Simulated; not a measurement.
Problem. All-electron atom: neutral seaborgium in [Rn] 5f14 6d4 7s2 (the NIST ground configuration). Method: scalar-relativistic Kohn-Sham, PBE, spin-polarised, spherical densities, finite nucleus; open shells are filled with parallel spins first (spin-orbit coupling, left out, can overturn this in heavy ions); Fermi nuclear charge, rms radius 5.97 fm (estimated from 0.836 A^(1/3) + 0.57 fm); computed with a radial shooting solver on a logarithmic mesh with Libxc functionals. Some entries of the table are withheld. Estimate them.

| orbital | occ. | eigenvalue (hartree) | r(max) (bohr) |
|---|---|---|---|
| 1s down | 1 | -6089.372 | 0.006076 |
| 1s up | 1 | -6089.372 | 0.006076 |
| 2s up | 1 | -1207.008 | 0.03813 |
| 2s down | 1 | -1207.005 | 0.03813 |
| 2p up | 3 | -940.8572 | 0.03432 |
| 2p down | 3 | -940.8548 | 0.03432 |
| 3s up | 1 | -318.1713 | 0.1094 |
| 3s down | 1 | -318.1706 | 0.1094 |
| 3p up | 3 | -246.5006 | 0.1161 |
| 3p down | 3 | -246.4999 | 0.1161 |
| 3d up | 5 | -197.6909 | 0.09577 |
| 3d down | 5 | -197.6892 | 0.09577 |
| 4s up | 1 | -87.75563 | 0.2424 |
| 4s down | 1 | -87.75359 | 0.2424 |
| 4p up | 3 | -64.49941 | 0.2667 |
| 4p down | 3 | -64.49758 | 0.2667 |
| 4d up | 5 | -45.89764 | 0.2692 |
| 4d down | 5 | -45.89542 | 0.2692 |
| 4f up | 7 | -27.83696 | 0.2283 |
| 4f down | 7 | -27.83490 | 0.2283 |
| 5s up | 1 | -21.25881 | 0.4875 |
| 5s down | 1 | -21.25372 | 0.4875 |
| 5p up | 3 | -13.66134 | 0.5516 |
| 5p down | 3 | -13.65715 | 0.5517 |
| 5d up | 5 | -7.09174 | 0.6103 |
| 5d down | 5 | -7.08777 | 0.6104 |
| 6s up | 1 | -3.32744 | 0.9989 |
| 6s down | 1 | -3.30022 | 0.9967 |
| 6p up | 3 | (1) | (2) |
| 6p down | 3 | (3) | (4) |
| 5f up | 7 | -1.08598 | 0.7034 |
| 5f down | 7 | -1.07232 | 0.7029 |
| 7s up | 1 | -0.27412 | 2.511 |
| 7s down | 1 | -0.20817 | 2.569 |
| 6d up | 4 | -0.16114 | 1.747 |
| 6d down | 0 | -0.08562 | 1.735 |

Solution. 
(1) 6p up eigenvalue (hartree): -1.49625
(2) 6p up r(max) (bohr): 1.222
(3) 6p down eigenvalue (hartree): -1.44022
(4) 6p down r(max) (bohr): 1.214

Cost: the calculation behind this took 0.39 s of wall time on one thread (processor not recorded).
